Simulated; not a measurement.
Results of a calculation; reference values are marked as such.
Species: the chlorine ion Cl2+. Configuration: [Ne] 3s1 3p3 4f1 (not the ground configuration).

Code: a radial shooting solver on a logarithmic mesh with Libxc functionals. Model: Dirac Kohn-Sham, BLYP, spin-unpolarised, spherical densities, finite nucleus; open shells are shared between the two j in proportion to 2j + 1; Fermi nuclear charge, rms radius 3.3654 fm.

Energy parts (hartree):
| part | energy |
|---|---|
| total | -458.57793 |
| kinetic | 461.05692 |
| electron-nucleus | -1074.11729 |
| Hartree | 181.55718 |
| exchange-correlation | -27.07474 |

Orbitals (lengths in bohr, moments of r in powers of bohr; <r^-3> diverges for s and p1/2):
orbital      occ.  eigenvalue (hartree)   <r^-3>    <r^2>
1s1/2           2             -102.7042        -  0.01113
2s1/2           2             -10.77031        -   0.2337
2p1/2           2              -8.58147        -   0.2034
2p3/2           4              -8.51860    102.0   0.2056
3s1/2           1              -1.97725        -    2.222
3p1/2           1              -1.47657        -    2.662
3p3/2           2              -1.46966    11.28    2.681
4f5/2    0.428571              -0.22479  0.01489    35.33
4f7/2    0.571429              -0.22479  0.01488    35.33

The highest occupied level is 4f7/2 at -6.117 eV. The density falls to 0.001 e/bohr^3 at r = 3.87 bohr. Summed over all electrons, <r^2> = 47.30 bohr^2, which gives a Langevin (diamagnetic) susceptibility term of -37.5 x 10^-6 cm^3/mol.

The run behind this took 0.12 s (wall time) on one thread of Arm Neoverse N1. The host was shared, so the time is rough.
